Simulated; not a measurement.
Species: Pd. Configuration: [Kr] 4d10 (the NIST ground configuration). Method: Dirac Kohn-Sham, PBE, spin-unpolarised, spherical densities, finite nucleus; Fermi nuclear charge, rms radius 4.5318 fm; computed with a radial shooting solver on a logarithmic mesh with Libxc functionals.

Normalised radial functions P(r) = r R(r) (large component), r in bohr:

| r | 4s1/2 | 4p3/2 |
|---|---|---|
| 0.001091 | 0.0474 | 0.0006 |
| 0.001694 | 0.0697 | 0.0014 |
| 0.002652 | 0.1014 | 0.0032 |
| 0.004118 | 0.1425 | 0.0074 |
| 0.006394 | 0.1918 | 0.0168 |
| 0.01001 | 0.2403 | 0.0373 |
| 0.01554 | 0.2613 | 0.0782 |
| 0.02413 | 0.2107 | 0.1520 |
| 0.03776 | 0.0342 | 0.2651 |
| 0.05864 | -0.2467 | 0.3729 |
| 0.09105 | -0.4322 | 0.3479 |
| 0.1425 | -0.1655 | 0.0173 |
| 0.2213 | 0.4791 | -0.4807 |
| 0.3436 | 0.5536 | -0.4969 |
| 0.5377 | -0.4763 | 0.3510 |
| 0.8349 | -1.1995 | 1.0839 |
| 1.296 | -0.7392 | 0.8372 |
| 2.029 | -0.1617 | 0.2686 |
| 3.151 | -0.0114 | 0.0353 |
| 4.892 | -0.0002 | 0.0013 |
| 7.657 | 0.0000 | 0.0000 |
| 11.89 | 0.0000 | 0.0000 |

4s1/2: eigenvalue -85.280 eV, 3 radial nodes at r = 0.0401, 0.161, 0.452 bohr, <r> = 0.947 bohr, 90 % of the charge inside 1.38 bohr. 4p3/2: eigenvalue -49.798 eV, 2 radial nodes at r = 0.145, 0.462 bohr, <r> = 1.05 bohr, 90 % of the charge inside 1.57 bohr.

Run time: the calculation behind this took 0.1 s on one thread (processor not recorded).
